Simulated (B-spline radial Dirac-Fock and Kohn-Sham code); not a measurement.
## Ionisation of each subshell: Ac⁵⁺

System: Ac⁵⁺, configuration [Xe] 4f14 5d10 6s2 6p4; nuclear rms radius 5.6697 fm (A = 227).

Level of theory: multi-electron Dirac-Fock with separately optimised hole states, Breit and Lamb-shift corrections added in first order; a radial B-spline solver. Electron correlation is not included. Energies are counted from the vacuum level. Subshells whose hole state is unreliable or did not converge are left out.

All terms are in eV, carry their sign (relaxation lowers the binding energy) and add up to the binding energy; ⟨r⟩ is the mean radius of the orbital in the initial state.

```
subshell  −ε (Koopmans)  relaxation    Gaunt  retardation      QED  binding energy  ⟨r⟩ (bohr)
       K       107566.1      -99.21  -472.97        45.38  -227.57        106811.8       0.014
      L1        20059.3      -58.42   -56.33         4.29   -36.82         19912.0       0.059
      L2        19294.2      -64.01   -95.50         9.38    -2.29         19141.8       0.048
      L3        16040.3      -58.55   -61.54        14.37    -4.60         15930.0       0.058
      M1         5119.3      -31.80   -10.85         0.80    -8.65          5068.8       0.154
      M2         4773.3      -33.31   -18.61         1.51    -0.77          4722.2       0.146
      M3         4022.2      -30.31   -11.52         2.85    -1.20          3982.0       0.163
      M4         3471.8      -33.88    -8.24         0.78     0.64          3431.1       0.141
      M5         3318.1      -32.88    -5.71         0.86     0.25          3280.6       0.146
      N1         1352.9      -13.16    -2.36         0.17    -2.25          1335.3       0.337
      N2         1197.6      -13.26    -4.18         0.32    -0.14          1180.3       0.337
      N3         1002.7      -11.71    -2.30         0.66    -0.26           989.1       0.371
      N4          752.8      -11.88    -1.22         0.09     0.20           740.0       0.370
      N5          716.3      -11.40    -0.63         0.11     0.10           704.5       0.380
      N6          387.5      -12.01     0.22        -0.10     0.17           375.8       0.375
      N7          378.4      -11.76     0.48        -0.09     0.14           367.2       0.381
      O1          341.9       -3.87    -0.43         0.02    -0.51           337.1       0.719
      O2          280.9       -3.63    -0.78         0.05     0.00           276.5       0.753
      O4          144.7       -2.55    -0.07         0.00     0.06           142.1       0.938
      O5          138.2       -2.39     0.02         0.00     0.04           135.9       0.967
      P1          94.20       -0.54    -0.08         0.00    -0.11           93.47       1.569
    P2,3          70.10       -0.39    -0.09         0.02     0.00           69.65       1.881
```

For the deepest level, K (1s), the Breit terms make up -0.400 % of the binding energy, QED -0.213 % and orbital relaxation -0.093 %.

Spin-orbit splittings: 2p 3211.8 eV, 3p 740.2 eV, 3d 150.5 eV, 4p 191.3 eV, 4d 35.43 eV, 4f 8.58 eV, 5d 6.25 eV.

Going to the tabulated ground configuration of the next ion removes an electron from P2,3 (6p), computed at 69.65 eV. NIST lists 67 ± 2 eV as the ionisation energy of this species (theoretical), -2.65 eV from the computed value. Where a p, d or f shell is open in either ion the computed value averages over both j values and all terms, while the table refers to the lowest levels; that difference holds spin-orbit splitting (largest in heavy or highly charged ions), term energies where several electrons share open shells, and correlation, and it can reach 10 % or more.
